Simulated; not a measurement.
`[ZnH][SiH]1N[SiH2]1` + HCl → `Cl[SiH]1N[SiH2]1` + `[ZnH2]` at 700 K and 1 bar (cleavage of the Si–Zn bond).

Isolated molecules relaxed with PBE0-D4/def2-TZVP; ΔE leaves out vibrations. CBS: MP2 limit from def2 TZ/QZ plus the TZ coupled-cluster correction, frozen cores. This one scheme is used for every species. Scalar relativity is left out up to krypton.

```json
{"species": "`[ZnH][SiH]1N[SiH2]1`", "CCSD(T)/CBS energy (Eh)": "-2414.22830", "H − E (kJ/mol)": "202.0", "S (J/(mol·K))": "466.7"}
{"species": "HCl", "CCSD(T)/CBS energy (Eh)": "-460.38127", "H − E (kJ/mol)": "38.4", "S (J/(mol·K))": "211.8"}
{"species": "`Cl[SiH]1N[SiH2]1`", "CCSD(T)/CBS energy (Eh)": "-1095.09347", "H − E (kJ/mol)": "179.9", "S (J/(mol·K))": "419.8"}
{"species": "`[ZnH2]`", "CCSD(T)/CBS energy (Eh)": "-1779.54550", "H − E (kJ/mol)": "57.4", "S (J/(mol·K))": "237.3"}
```

H − E and S are ideal-gas, rigid-rotor, harmonic terms from PBE0-D4/def2-TZVP, for one conformer and one mirror image of each species. 1 Eh = 2625.50 kJ/mol, R = 8.31446 J/(mol·K).

Task: By hand: ΔE, ΔH, ΔS and ΔG.

Result: ΔE = (-1095.09347) + (-1779.54550) − (-2414.22830) − (-460.38127) = -0.02940 Eh = -77.2 kJ/mol. Δ(H − E) = 179.9 + 57.4 − 202.0 − 38.4 = -3.1, so ΔH = -80.3 kJ/mol. ΔS = 419.8 + 237.3 − 466.7 − 211.8 = -21.4 J/(mol·K). ΔG = -80.3 − 700 × (-21.4)/1000 = -65.3 kJ/mol.

Task: By hand: the equilibrium constant, and the temperature at which ΔG would vanish if ΔH and ΔS stayed fixed.

Result: log₁₀ K = −ΔG/(RT ln 10) = 4.9. ΔG = 0 at ΔH/ΔS = 3752 K, far beyond where these terms or the molecules hold.

ΔH outweighs TΔS. A doubt of 5 kJ/mol in ΔE shifts log₁₀ K by 0.4 here. Other conformers and mirror images would add mixing entropy, several J/(mol·K) or more a flexible species. These are equilibria of isolated gas molecules and say nothing of rates. Largest T1 diagnostic: 0.016 (customary marks: 0.02 for closed shells, 0.045 for open ones).

Wall-clock times of runs on species here (2 to 9 atoms): PBE0-D4/def2-TZVP relaxation (4 runs), 0.65 to 48 s each; PBE0-D4/def2-TZVP vibrational analysis (4 runs), 1.5 s to 2.2 min each. They ran on 2 to 4 threads of Arm Neoverse V1 or Arm Neoverse V2 (where recorded). Some hosts were shared, and the program was a development build.
